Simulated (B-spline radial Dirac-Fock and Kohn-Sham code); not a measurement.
# Magnetic form factor of the 4d shell of Fr⁴⁹⁺

System: the Fr⁴⁹⁺ ion, configuration [Kr] 4d2.

These are calculated numbers from a B-spline atomic structure program; the model is relativistic Hartree-Fock (Dirac-Fock) wave functions, averaged over the configuration. ⟨j_K⟩ is the integral of the 4d radial density with the spherical Bessel function j_K(4πsr), s = sin θ/λ.

```csv
s (Å⁻¹),⟨j0⟩,⟨j2⟩,⟨j4⟩
0,1.0000,0.0000,0.0000
0.05,0.9977,0.0009,0.0000
0.1,0.9908,0.0037,0.0000
0.15,0.9795,0.0082,0.0000
0.2,0.9638,0.0144,0.0001
0.25,0.9439,0.0222,0.0002
0.3,0.9202,0.0314,0.0004
0.35,0.8927,0.0420,0.0007
0.4,0.8619,0.0537,0.0011
0.45,0.8282,0.0663,0.0017
0.5,0.7918,0.0797,0.0026
0.6,0.7128,0.1078,0.0051
0.7,0.6281,0.1362,0.0089
0.8,0.5411,0.1632,0.0142
0.9,0.4549,0.1875,0.0210
1,0.3722,0.2076,0.0294
1.1,0.2954,0.2228,0.0391
1.2,0.2262,0.2325,0.0498
1.4,0.1151,0.2347,0.0731
1.6,0.0422,0.2166,0.0957
```

Radial moments of the shell: ⟨r²⟩ = 0.1248, ⟨r⁴⟩ = 0.02265, ⟨r⁶⟩ = 0.005364 in powers of bohr.
